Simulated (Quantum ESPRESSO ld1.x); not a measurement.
ld1.x (Quantum ESPRESSO 7.5) input

```
 &input
    atom='Fm',
    iswitch=1,
    rel=2,
    dft='PBESOL',
    config='[Kr] 4d10 4f12',
    rel_dist='average',
    verbosity='high',
    lsmall=.true.,
    prefix='ld1',
    max_out_wfc=37,
    file_charge='ld1.rho',
 /
```

Command: `OMP_NUM_THREADS=1 ld1.x < ld1.in > ld1.out`

It prints (banner and zero overlaps left out):

```
     Program LD1 v.7.5 starts

     --------------------------- All-electron run ----------------------------

     dirac relativistic calculation

     atomic number is100.00
     dft =PBESOL   lsd =0 sic =0 latt =0  beta=0.20 tr2=1.0E-14
     Exchange-correlation= PBESOL
                           (   1   4  10   8   0   0   0)
     mesh =2153 r(mesh) = 100.56757 a.u. xmin = -8.00 dx = 0.00800
     1 Ry =  13.60569312 eV, c = 137.03599908

     n l j   nl                  e(Ry)          e(Ha)          e(eV)
     Spin orbit split results
     1 0 0.5 1S 1( 2.00)  -10594.335542992   -5297.167771496-144143.2782400
     2 0 0.5 2S 1( 2.00)   -2138.342953789   -1069.171476895 -29093.6380210
     2 1 0.5 2P 1( 2.00)   -2070.444924541   -1035.222462271 -28169.8382714
     2 1 1.5 2P 1( 4.00)   -1639.752956099    -819.876478049 -22309.9755182
     3 0 0.5 3S 1( 2.00)    -637.613992324    -318.806996162  -8675.1803105
     3 1 0.5 3P 1( 2.00)    -607.096648994    -303.548324497  -8259.9707022
     3 1 1.5 3P 1( 4.00)    -505.068379416    -252.534189708  -6871.8053765
     4 0 0.5 4S 1( 2.00)    -248.038508333    -124.019254166  -3374.7358271
     4 1 0.5 4P 1( 2.00)    -233.997660417    -116.998830209  -3183.7003591
     4 1 1.5 4P 1( 4.00)    -204.870636291    -102.435318146  -2787.4070073
     3 2 1.5 3D 1( 4.00)    -459.077200946    -229.538600473  -6246.0635158
     3 2 2.5 3D 1( 6.00)    -439.442682789    -219.721341394  -5978.9222872
     4 2 1.5 4D 1( 4.00)    -183.321655029     -91.660827514  -2494.2181811
     4 2 2.5 4D 1( 6.00)    -177.987009910     -88.993504955  -2421.6366367
     4 3 2.5 4F 1( 5.14)    -150.080170625     -75.040085313  -2041.9447454
     4 3 3.5 4F 1( 6.86)    -148.517936649     -74.258968324  -2020.6894693
     Averaged results
     1 0     1S 1( 2.00)  -10594.335542992   -5297.167771496-144143.2782400
     2 0     2S 1( 2.00)   -2138.342953789   -1069.171476895 -29093.6380210
     2 1     2P 1( 6.00)   -1783.316945579    -891.658472790 -24263.2631026
     3 0     3S 1( 2.00)    -637.613992324    -318.806996162  -8675.1803105
     3 1     3P 1( 6.00)    -539.077802609    -269.538901304  -7334.5271517
     4 0     4S 1( 2.00)    -248.038508333    -124.019254166  -3374.7358271
     4 1     4P 1( 6.00)    -214.579644333    -107.289822167  -2919.5047912
     3 2     3D 1(10.00)    -447.296490052    -223.648245026  -6085.7787786
     4 2     4D 1(10.00)    -180.120867958     -90.060433979  -2450.6692545
     4 3     4F 1(12.00)    -149.187465496     -74.593732748  -2029.7988733

     final scf error:  7.2E-15 reached in  26 iterations

     Etot =  -67864.717960 Ry,  -33932.358980 Ha, -923346.526445 eV

     Ekin =   88456.758983 Ry,   44228.379491 Ha, 1203515.517375 eV
     Encl = -172995.146314 Ry,  -86497.573157 Ha,-2353718.872522 eV
     Eh   =   17650.927197 Ry,    8825.463599 Ha,  240153.098780 eV
     Exc  =    -977.257826 Ry,    -488.628913 Ha,  -13296.270078 eV

     normalization and overlap integrals

     s(1S/1S) =  1.000000  <r> =   0.0120  <r2> =    0.0002  r(max) =   0.0069
     LC norm =  0.84395168 + SC norm =  0.15604832 =  1.00000000
     s(2S/2S) =  1.000000  <r> =   0.0494  <r2> =    0.0030  r(max) =   0.0422
     LC norm =  0.96257000 + SC norm =  0.03743000 =  1.00000000
     s(2P/2P) =  1.000000  <r> =   0.0395  <r2> =    0.0020  r(max) =   0.0302
     LC norm =  0.96245400 + SC norm =  0.03754600 =  1.00000000
     s(2P/2P) =  1.000000  <r> =   0.0509  <r2> =    0.0032  r(max) =   0.0396
     LC norm =  0.96948661 + SC norm =  0.03051339 =  1.00000000
     s(3S/3S) =  1.000000  <r> =   0.1289  <r2> =    0.0192  r(max) =   0.1204
     LC norm =  0.98695045 + SC norm =  0.01304955 =  1.00000000
     s(3P/3P) =  1.000000  <r> =   0.1205  <r2> =    0.0171  r(max) =   0.1111
     LC norm =  0.98700141 + SC norm =  0.01299859 =  1.00000000
     s(3P/3P) =  1.000000  <r> =   0.1406  <r2> =    0.0230  r(max) =   0.1304
     LC norm =  0.98907051 + SC norm =  0.01092949 =  1.00000000
     s(4S/4S) =  1.000000  <r> =   0.2738  <r2> =    0.0848  r(max) =   0.2636
     LC norm =  0.99492212 + SC norm =  0.00507788 =  1.00000000
     s(4P/4P) =  1.000000  <r> =   0.2703  <r2> =    0.0832  r(max) =   0.2595
     LC norm =  0.99502284 + SC norm =  0.00497716 =  1.00000000
     s(4P/4P) =  1.000000  <r> =   0.3058  <r2> =    0.1060  r(max) =   0.2949
     LC norm =  0.99578002 + SC norm =  0.00421998 =  1.00000000
     s(3D/3D) =  1.000000  <r> =   0.1206  <r2> =    0.0171  r(max) =   0.1001
     LC norm =  0.98918048 + SC norm =  0.01081952 =  1.00000000
     s(3D/3D) =  1.000000  <r> =   0.1264  <r2> =    0.0186  r(max) =   0.1051
     LC norm =  0.98966488 + SC norm =  0.01033512 =  1.00000000
     s(4D/4D) =  1.000000  <r> =   0.2968  <r2> =    0.1011  r(max) =   0.2811
     LC norm =  0.99597665 + SC norm =  0.00402335 =  1.00000000
     s(4D/4D) =  1.000000  <r> =   0.3064  <r2> =    0.1076  r(max) =   0.2902
     LC norm =  0.99614644 + SC norm =  0.00385356 =  1.00000000
     s(4F/4F) =  1.000000  <r> =   0.2833  <r2> =    0.0920  r(max) =   0.2395
     LC norm =  0.99646412 + SC norm =  0.00353588 =  1.00000000
     s(4F/4F) =  1.000000  <r> =   0.2877  <r2> =    0.0947  r(max) =   0.2434
     LC norm =  0.99653365 + SC norm =  0.00346635 =  1.00000000

     LC charge = 57.09663622 + SC charge =  0.90336378 = 58.00000000

     ------------------------ End of All-electron run ------------------------
```

Run on one thread of a shared host, so times are rough (Intel(R) Xeon(R) Processor @ 2.60GHz): 0.65 s of CPU time, 0.68 s wall, 26 iterations on 2153 mesh points.
